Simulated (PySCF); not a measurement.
# Computed properties of B(F)(I)(Me) (CH₃BFI), SMILES CB(F)I

B(F)(I)(Me) (CH3BFI), SMILES CB(F)I. The structure is a stationary point at B3LYP-D3(BJ)/def2-SVP. The def2 effective core potentials stand for the cores of I; spin–orbit coupling is left out. The values are those of a single conformer. All values are computed for the isolated molecule unless a solvent is named; none is compared with measurement here.

**Structure.** All 15 harmonic modes at B3LYP-D3(BJ)/def2-SVP (PySCF) are real, so it is a minimum. With heavy atoms numbered as in [B:1]([F:2])([I:3])[CH3:4], the shortest bond between them is B1–F2 at 1.319 Å and the longest B1–I3 at 2.167 Å.

**Vibrations.** The strongest infrared lines (harmonic, unscaled, degenerate partners summed) lie at 1036 cm⁻¹ (311 km/mol, B 57 %, H 27 %, C 15 %), 1368 cm⁻¹ (218 km/mol, B 41 %, H 32 %, C 14 %, F 13 %), 1298 cm⁻¹ (96 km/mol, H 58 %, B 20 %, C 12 %, F 9 %). The softest mode is at 32 cm⁻¹ and the zero-point energy is 27.1 kcal/mol.

**Electronic structure.** PBE0/def2-TZVPD (PySCF) places the frontier levels at -7.65 and -1.00 eV, a gap of 6.65 eV, and gives a dipole moment of 1.71 D and a mean polarisability of 63.0 bohr³.

**Excitations.** TDA-PBE0/def2-SVPD (PySCF) has S1 at 5.14 eV (241 nm, f = 0.000, dark); the most intense of the 10 singlets computed lies at 5.89 eV (f = 0.09). T1 (TDA) is at 5.00 eV, 0.14 eV under S1. No vertical singlet excitation falls in the visible range (under 3.1 eV).
